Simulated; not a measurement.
Born–Oppenheimer molecular dynamics of ClGaH5Si (8 atoms, charge 0, multiplicity 2). It starts at the highest image of a converged band. Of that band: A vibrational analysis at the climbing image gives 2 clearly imaginary modes (371i, 326i cm⁻¹): a point of higher order, so a lower path passes nearby.

Method: UKS PBE0/def2-SVP.

* ensemble: NVE (velocity Verlet)
* time step: 0.5 fs
* steps asked: 200
* starting velocities drawn for: 300 K
* seed: 8171

First frame:

```xyz
8
Properties=species:S:1:pos:R:3
Ga -0.001 -0.001 0.031
Cl 0.000 -0.002 2.514
H 1.397 0.001 -0.716
H -1.398 0.001 -0.719
Si 0.002 0.000 4.888
H -0.765 -1.192 5.352
H 1.415 -0.067 5.359
H -0.649 1.259 5.352
```

(1) What does the run give?

(2) What happens to the structure?

(3) How do temperature and energy run in time?

## Answers

(1) The run went to its last step.

```
steps done                                               : 200
time covered                                             : 100 fs
mean temperature over the second half                    : 773 K
spread of the potential energy over the second half      : 13.1 meV per atom
mean potential energy of the second half above the start : -45.7 meV per atom
```

The conserved energy stayed within 0.17 meV per atom of its start (net change 0.052 meV per atom), so the integration is sound. The kinetic energy rose, since the run started high on the potential surface and went downhill. It ends in pieces (ClGaH2 + H3Si), so much of that is their flight and rotation, not heat. A run of 0.1 ps of so small a system gives no equilibrium averages.

(2) Between its relaxed ends the band would form Cl2–Si5 and break Ga1–Cl2. These pairs go: Cl2–Si5 2.37 → 3.65 Å, Ga1–Cl2 2.48 → 2.34 Å. In the last frame they stand as before the step (other bonds may differ from the relaxed reactants and products). It ends as ClGaH2 + H3Si. Pairs count as bonded within 1.25 times the sum of covalent radii (0.12 Å more for H–H). This is one draw of velocities; another would differ in detail.

(3) 
| time (fs) | T (K) | potential energy less start (eV) | conserved less start (meV/atom) |
| --- | --- | --- | --- |
| 0 | 300 | 0.000 | 0.00 |
| 8 | 287 | 0.010 | 0.02 |
| 16 | 311 | -0.008 | 0.04 |
| 24 | 397 | -0.075 | 0.03 |
| 32 | 468 | -0.130 | 0.10 |
| 40 | 523 | -0.172 | 0.08 |
| 48 | 446 | -0.112 | 0.14 |
| 56 | 515 | -0.166 | 0.15 |
| 64 | 755 | -0.352 | 0.14 |
| 72 | 881 | -0.450 | 0.16 |
| 80 | 797 | -0.385 | 0.14 |
| 88 | 716 | -0.322 | 0.12 |
| 96 | 717 | -0.323 | 0.11 |

Run time: 4.5 min on 4 threads of Intel(R) Xeon(R) CPU @ 2.60GHz (Ice Lake) (shared host), peak memory 0.32 GiB.
